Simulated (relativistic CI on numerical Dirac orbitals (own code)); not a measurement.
## Inner-shell lines of Pb⁶⁹⁺

Calculated at this level of theory: Dirac-Coulomb-Breit CI, separate exchange-only KLI orbitals for each configuration, a model potential for QED, unscaled Slater integrals (own radial code, finite nucleus).

CI space (outside the closed core 2s2 2p6): 1s²3s²3p, 1s3s²3p², 1s3s²3p4p, 1s3s3p³, 1s3s3p²4p, 1s²3s3p². Levels of other configurations are missing.

The table holds the strongest lines. The upper levels have an inner-shell vacancy. Auger decay, open to those above the ionisation limit, is not computed, and radiative decays to configurations outside the model are missing too. Absolute energies can be off by a few tenths of a per cent, so close lines can change order. LS names give the leading component, which can be well under half, for lower levels too. Brackets number the levels in order of energy.

```
 E (eV)                  Upper                Lower   A (s⁻¹)  gA (s⁻¹)
85501.7    1s3s3p³ ⁴P°5/2 [16]   1s²3s3p² ²D5/2 [5]  2.38e+15  1.43e+16
85519.1    1s3s²3p² ⁴P1/2 [11]  1s²3s²3p ²P°1/2 [1]  5.63e+15  1.13e+16
85524.5    1s3s²3p² ⁴P3/2 [12]  1s²3s²3p ²P°3/2 [3]  2.76e+15  1.11e+16
85525.8    1s3s3p³ ⁴P°5/2 [16]   1s²3s3p² ⁴P3/2 [4]  2.87e+15  1.72e+16
85529.8    1s3s²3p² ²D5/2 [13]  1s²3s²3p ²P°3/2 [3]  3.73e+15  2.24e+16
85532.7    1s3s3p³ ²P°3/2 [17]   1s²3s3p² ²D5/2 [5]  3.43e+15  1.37e+16
85533.0    1s3s²3p² ²P1/2 [14]  1s²3s²3p ²P°3/2 [3]  3.78e+15  7.56e+15
85539.2    1s3s3p³ ²P°3/2 [19]   1s²3s3p² ²P1/2 [6]  1.93e+15  7.71e+15
86117.1    1s3s3p³ ⁴D°7/2 [24]   1s²3s3p² ²D5/2 [5]  2.15e+15  1.72e+16
86117.4    1s3s3p³ ²P°3/2 [17]   1s²3s3p² ⁴P1/2 [2]  7.35e+15  2.94e+16
86122.2    1s3s3p³ ⁶S°5/2 [23]   1s²3s3p² ⁴P3/2 [4]  1.76e+15  1.06e+16
86132.0    1s3s²3p² ²P1/2 [14]  1s²3s²3p ²P°1/2 [1]  7.80e+15  1.56e+16
86141.2    1s3s3p³ ²S°1/2 [29]   1s²3s3p² ²P1/2 [6]  6.29e+15  1.26e+16
86144.7    1s3s3p³ ²P°1/2 [18]   1s²3s3p² ⁴P1/2 [2]  7.42e+15  1.48e+16
86149.7    1s3s²3p² ⁴P5/2 [20]  1s²3s²3p ²P°3/2 [3]  2.02e+15  1.21e+16
86151.4    1s3s²3p² ²D3/2 [15]  1s²3s²3p ²P°1/2 [1]  6.68e+15  2.67e+16
86151.6    1s3s3p³ ⁴S°3/2 [25]   1s²3s3p² ⁴P3/2 [4]  9.79e+15  3.92e+16
86155.4    1s3s3p³ ²D°5/2 [26]   1s²3s3p² ²D5/2 [5]  8.88e+15  5.33e+16
86164.8    1s3s3p³ ²D°3/2 [32]   1s²3s3p² ²P1/2 [6]  3.27e+15  1.31e+16
86165.4    1s3s3p³ ⁴P°3/2 [28]   1s²3s3p² ²D5/2 [5]  4.11e+15  1.64e+16
86167.5    1s3s²3p² ²P3/2 [21]  1s²3s²3p ²P°3/2 [3]  1.15e+16  4.62e+16
86180.0    1s3s3p³ ⁴P°1/2 [27]   1s²3s3p² ⁴P3/2 [4]  5.06e+15  1.01e+16
86182.1    1s3s²3p² ²S1/2 [22]  1s²3s²3p ²P°3/2 [3]  5.82e+15  1.16e+16
89542.5  1s3s3p²4p ⁴D°7/2 [58]   1s²3s3p² ²D5/2 [5]  1.37e+15  1.09e+16
89554.3  1s3s3p²4p ⁶D°5/2 [57]   1s²3s3p² ⁴P3/2 [4]  1.17e+15  7.00e+15
89592.7   1s3s²3p4p ²D5/2 [52]  1s²3s²3p ²P°3/2 [3]  1.37e+15  8.22e+15
89784.3  1s3s3p²4p ⁴P°3/2 [49]   1s²3s3p² ⁴P1/2 [2]  1.95e+15  7.78e+15
89799.5  1s3s3p²4p ⁴P°5/2 [83]   1s²3s3p² ²D5/2 [5]  1.48e+15  8.91e+15
89804.0  1s3s3p²4p ⁴D°7/2 [84]   1s²3s3p² ²D5/2 [5]  1.30e+15  1.04e+16
89807.7  1s3s3p²4p ²P°3/2 [86]   1s²3s3p² ²D5/2 [5]  2.00e+15  8.01e+15
89811.0  1s3s3p²4p ⁴D°5/2 [80]   1s²3s3p² ⁴P3/2 [4]  1.55e+15  9.32e+15
89828.8  1s3s3p²4p ⁴D°7/2 [89]   1s²3s3p² ²D5/2 [5]  9.65e+14  7.72e+15
89830.7   1s3s²3p4p ²D3/2 [47]  1s²3s²3p ²P°1/2 [1]  1.91e+15  7.63e+15
89846.4   1s3s²3p4p ²D5/2 [74]  1s²3s²3p ²P°3/2 [3]  2.10e+15  1.26e+16
89861.4   1s3s²3p4p ²P3/2 [76]  1s²3s²3p ²P°3/2 [3]  1.85e+15  7.39e+15
```

The calculation behind this took 0.27 s on one thread (processor not recorded).
